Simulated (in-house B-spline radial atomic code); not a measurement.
## How G0W0 and RPA depend on the start: Lr II (Lr+)

Configuration [Rn] 5f14 7s2. Computed with a B-spline radial code for spherical atoms: all electrons, scalar-relativistic (spin-free one-electron X2C), finite nucleus, each spin shell either full or empty, empty states to l = 9 with an (l + 1/2)⁻⁴ tail; G0W0 by contour deformation at full frequency.

Without the two-electron picture change, the correlation of inner shells comes somewhat too large for so heavy an element.

```json
{"start": "Hartree-Fock", "mean-field 7s (eV)": "-13.202", "G0W0 (eV)": "-14.520", "QP weight": "0.957", "RPA correlation (Eh)": "-9.3591"}
{"start": "LDA VWN5", "mean-field 7s (eV)": "-11.683", "G0W0 (eV)": "?", "QP weight": "?", "RPA correlation (Eh)": "?"}
{"start": "PBE", "mean-field 7s (eV)": "-11.387", "G0W0 (eV)": "-14.744", "QP weight": "0.894", "RPA correlation (Eh)": "-9.9852"}
{"start": "PBE0", "mean-field 7s (eV)": "-12.039", "G0W0 (eV)": "-14.692", "QP weight": "0.923", "RPA correlation (Eh)": "-9.8107"}
{"start": "r2SCAN", "mean-field 7s (eV)": "-11.470", "G0W0 (eV)": "-14.767", "QP weight": "0.915", "RPA correlation (Eh)": "-9.8783"}
{"start": "HSE06", "mean-field 7s (eV)": "-11.736", "G0W0 (eV)": "-14.711", "QP weight": "0.912", "RPA correlation (Eh)": "-9.8272"}
{"start": "B3LYP (VWN-RPA)", "mean-field 7s (eV)": "-12.036", "G0W0 (eV)": "-14.731", "QP weight": "0.919", "RPA correlation (Eh)": "-9.8474"}
{"start": "SCAN", "mean-field 7s (eV)": "-11.599", "G0W0 (eV)": "-14.820", "QP weight": "0.916", "RPA correlation (Eh)": "-9.921"}
{"start": "TPSS", "mean-field 7s (eV)": "-11.266", "G0W0 (eV)": "-14.733", "QP weight": "0.894", "RPA correlation (Eh)": "-9.9639"}
{"start": "BHandHLYP", "mean-field 7s (eV)": "-12.655", "G0W0 (eV)": "-14.647", "QP weight": "0.939", "RPA correlation (Eh)": "-9.6521"}
{"start": "CAM-B3LYP", "mean-field 7s (eV)": "-13.245", "G0W0 (eV)": "?", "QP weight": "?", "RPA correlation (Eh)": "?"}
{"start": "LC-wPBE", "mean-field 7s (eV)": "-14.144", "G0W0 (eV)": "-14.614", "QP weight": "0.956", "RPA correlation (Eh)": "-9.7784"}
{"start": "wB97X", "mean-field 7s (eV)": "-14.179", "G0W0 (eV)": "-14.637", "QP weight": "0.956", "RPA correlation (Eh)": "-9.7408"}
{"start": "PBEsol", "mean-field 7s (eV)": "-11.434", "G0W0 (eV)": "-14.750", "QP weight": "0.897", "RPA correlation (Eh)": "-9.9884"}
{"start": "BLYP", "mean-field 7s (eV)": "-11.365", "G0W0 (eV)": "-14.765", "QP weight": "0.894", "RPA correlation (Eh)": "-9.9882"}
{"start": "r2SCAN0", "mean-field 7s (eV)": "-12.118", "G0W0 (eV)": "-14.696", "QP weight": "0.930", "RPA correlation (Eh)": "-9.7384"}
{"start": "LDA exchange-only", "mean-field 7s (eV)": "-10.642", "G0W0 (eV)": "-14.736", "QP weight": "0.880", "RPA correlation (Eh)": "-9.9928"}
```

(1) What G0W0 level, weight and RPA correlation energy follow from the CAM-B3LYP start?

(2) What G0W0 level, weight and RPA correlation energy follow from the LDA VWN5 start?

(3) How much of the dependence on the start does G0W0 remove?

## Answers

(1) G0W0 level -14.679 eV, weight 0.944, RPA correlation -9.7744 hartree.

(2) G0W0 level -14.777 eV, weight 0.900, RPA correlation -9.9933 hartree.

(3) The mean-field levels span 3.54 eV and the G0W0 levels 0.299 eV. Against 14.54 ± 0.04 eV (NIST, tabulated theory) the G0W0 removal energies are off by -0.02 to +0.28 eV, with spin-orbit coupling, Breit and QED terms left out.

Timing: 14 timed runs behind this took 18 to 30 s of wall time each (median 23 s), on one thread (processor not recorded).
